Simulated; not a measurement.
Calculated with an electronic-structure code (gas phase, PBE0-D4/def2-TZVP geometries, no zero-point term in ΔE). CCSD(T)/CBS adds triple-zeta CCSD(T) − MP2 to the extrapolated MP2 energy (def2 sets, frozen cores). One conformer a species, not always the lowest.

Reaction (redistribution): `C[SiH2][SiH]([AlH2])Cl` + `FC([SiH3])Cl` → `[AlH2][SiH]([SiH3])Cl` + `C[SiH2]C(F)Cl`

`C[SiH2][SiH]([AlH2])Cl`:

```xyz
13

C    -1.386    1.596    0.064
Si   -1.292   -0.184   -0.526
Si    0.949   -0.832   -0.772
Al    2.190   -0.821    1.345
Cl    0.995   -2.722   -1.650
H    -2.427    1.900    0.199
H    -0.927    2.270   -0.661
H    -0.870    1.722    1.019
H    -2.004   -0.351   -1.823
H    -1.935   -1.091    0.467
H     1.582    0.106   -1.748
H     2.914   -2.118    1.898
H     2.212    0.528    2.188
```

`FC([SiH3])Cl`:

Z-matrix (Å, degrees):
```
C
Si 1 1.908
Cl 1 1.781 2 108.9
F 1 1.369 2 110.8 3 120.1
H 1 1.092 2 114.1 3 -117.9
H 2 1.482 1 107.7 3 61.8
H 2 1.481 1 108.1 3 -58.6
H 2 1.485 1 108.5 3 -178.9
```

`[AlH2][SiH]([SiH3])Cl`:

Z-matrix (Å, degrees):
```
Si
Si 1 2.343
Cl 1 2.084 2 107.3
Al 1 2.456 2 113.4 3 122.4
H 1 1.493 2 107.3 3 -114.2
H 2 1.489 1 109.1 3 175.5
H 2 1.486 1 111.1 3 54.9
H 2 1.488 1 109.7 3 -65.7
H 4 1.585 1 120.7 2 -111.9
H 4 1.588 1 118.5 2 66.6
```

`C[SiH2]C(F)Cl`:

Z-matrix (Å, degrees):
```
C
Si 1 1.860
H 1 1.092 2 110.3
H 1 1.091 2 110.7 3 -120.0
H 1 1.092 2 110.6 3 119.8
C 2 1.911 1 109.6 3 58.6
H 2 1.488 1 111.8 3 -59.3
H 2 1.485 1 112.9 3 177.1
Cl 6 1.785 2 109.4 1 60.1
F 6 1.372 2 110.5 1 -59.8
H 6 1.092 2 114.4 1 178.4
```

```
                 species  CCSD/CBS(def2) energy (Eh)
`C[SiH2][SiH]([AlH2])Cl`                 -1322.82426
          `FC([SiH3])Cl`                  -889.05452
 `[AlH2][SiH]([SiH3])Cl`                 -1283.55616
         `C[SiH2]C(F)Cl`                  -928.32617
```

(1) Work out ΔE.

Largest T1 diagnostic among the species: 0.012.

Answers

(1) ΔE = (-1283.55616) + (-928.32617) − (-1322.82426) − (-889.05452) = -0.00355 Eh = -9.3 kJ/mol. CCSD(T)/CBS gives -9.2 kJ/mol.

Wall-clock times of runs on species here (8 to 13 atoms): PBE0-D4/def2-TZVP relaxation (4 runs), 21 s to 3.1 min each on 2 to 4 threads; PBE0-D4/def2-TZVP vibrational analysis (2 runs), 90 s to 4.3 min each on 2 threads. They ran on various AMD EPYC and Arm Neoverse processors. The hosts were shared, and the program was a development build.
